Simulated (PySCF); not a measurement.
**Computed NMR parameters against published values**

Structure with atom numbers: `[F:1][c:2]1[cH:3][cH:4][cH:5][n:6][cH:7]1`; H(Xn) means a hydrogen on atom n.

Published estimates (parent shift plus substituent increments) and measurements: δ 13C C2 159.8; C5 145.9; C7 138.3; C4 124.5; C3 122.7; δ 1H H(C7) 8.54; H(C5) 8.46; H(C3) 7.41; H(C4) 7.29 ppm (estimated from measurements, as parent shift plus tabulated substituent increment; solution, not stated per compound (mostly CDCl3 or CCl4); Pretsch, Buehlmann, Badertscher, Structure Determination of Organic Compounds, 4th ed. (2009)).

Method: shieldings: GIAO PBE0/pcSseg-1, PBE0-D3(BJ)/def2-SVP geometry, in PySCF (non-relativistic Hamiltonian, single conformer, no solvent).

Question: What does the calculation give, and how does it compare?

Answer: 
Reference values: estimated from measurements, as parent shift plus tabulated substituent increment (solution, not stated per compound (mostly CDCl3 or CCl4); Pretsch, Buehlmann, Badertscher, Structure Determination of Organic Compounds, 4th ed. (2009)).
```csv
atoms,quantity,reference,computed,"computed, scaled"
C2,δ 13C,159.8,166.3,160.9
C5,δ 13C,145.9,150.7,145.7
C7,δ 13C,138.3,144.2,139.4
C4,δ 13C,124.5,129.1,124.8
C3,δ 13C,122.7,127.1,122.7
H(C7),δ 1H,8.54,8.70,8.46
H(C5),δ 1H,8.46,8.60,8.37
H(C3),δ 1H,7.41,7.38,7.21
H(C4),δ 1H,7.29,7.24,7.08
```

Computed shifts are σ(ref) − σ with the named reference compound (TMS for H and C) calculated as an isolated molecule at the same level. The measured values may be among those fitted. Shieldings were converted by linear fits to measured shifts (mostly CDCl3, TMS scale, for H and C): 13C (scatter 2.0 ppm rms, 2.2 ppm with the 3 outliers that the fit left out); 1H (scatter 0.21 ppm rms). Occasional misses reach two or three times the rms, and more in compound classes unlike the fitted ones.

Question: How far are the unscaled 13C shifts from the references?

Answer: Mean signed difference +5.24 ppm, mean absolute 5.24 ppm over 5 comparisons; the largest is +6.5 ppm at C2 (aromatic carbon bearing fluorine).

Question: How far are the unscaled 1H shifts from the references?

Answer: Mean signed difference +0.05 ppm, mean absolute 0.09 ppm over 4 comparisons; the largest is +0.16 ppm at H(C7) (hydrogen on an aromatic CH next to a ring nitrogen).

Timing: the PBE0/pcSseg-1 NMR shielding run behind this (11 atoms in its input) needed 14 s on one thread (processor not recorded).
